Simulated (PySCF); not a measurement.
**Correlation energy of Rn (radon, neutral)**

[Rn], closed-shell 1S. Calculation: PySCF 2.14, in aug-cc-pVTZ-DK3 (9s8p6d3f, 84 functions); scalar relativity by spin-free X2C-1e. Frozen: [Xe] 4f14 5d10; 8 electrons correlated.

| level | correlation energy (mhartree) |
| --- | --- |
| CCSD | -143.32 |
| (T) | -4.68 |
| CCSD(T) | -148.00 |

Diagnostics: T1 = 0.0045, D1 = 0.0087, largest double amplitude 0.026.

Cost of the coupled-cluster step: of the order of 1.3 core-seconds, for 8 correlated electrons.

Iterations:

```
CC2 = 0
CCSD nocc = 4, nmo = 45
frozen orbitals [0, 1, 2, 3, 4, 5, 6, 7, 8, 9, 10, 11, 12, 13, 14, 15, 16, 17, 18, 19, 20, 21, 22, 23, 24, 25, 26, 27, 28, 29, 30, 31, 32, 33, 34, 35, 36, 37, 38]
max_cycle = 100
direct = 0
conv_tol = 1e-08
conv_tol_normt = 1e-06
diis_space = 8
diis_start_cycle = 0
Init t2, MP2 energy = -23553.2855025956  E_corr(MP2) -0.130251230448202
Init E_corr(CCSD) = -0.13025123044972
cycle = 1  E_corr(CCSD) = -0.140548921016774  dE = -0.0102976906  norm(t1,t2) = 0.022986
cycle = 2  E_corr(CCSD) = -0.142714637380785  dE = -0.00216571636  norm(t1,t2) = 0.00617316
cycle = 3  E_corr(CCSD) = -0.143306507561732  dE = -0.000591870181  norm(t1,t2) = 0.00206237
cycle = 4  E_corr(CCSD) = -0.143336242401469  dE = -2.97348397e-05  norm(t1,t2) = 0.000352858
cycle = 5  E_corr(CCSD) = -0.143319983725067  dE = 1.62586764e-05  norm(t1,t2) = 9.88075e-05
cycle = 6  E_corr(CCSD) = -0.143320175573679  dE = -1.91848611e-07  norm(t1,t2) = 1.2459e-05
cycle = 7  E_corr(CCSD) = -0.143320447201861  dE = -2.71628182e-07  norm(t1,t2) = 2.49571e-06
cycle = 8  E_corr(CCSD) = -0.143320426145665  dE = 2.1056196e-08  norm(t1,t2) = 4.7144e-07
cycle = 9  E_corr(CCSD) = -0.14332042043147  dE = 5.71419448e-09  norm(t1,t2) = 5.47939e-08
CCSD converged
E(CCSD) = -23553.29857178557  E_corr = -0.1433204204314704
CCSD(T) correction = -0.00467528171770587
```
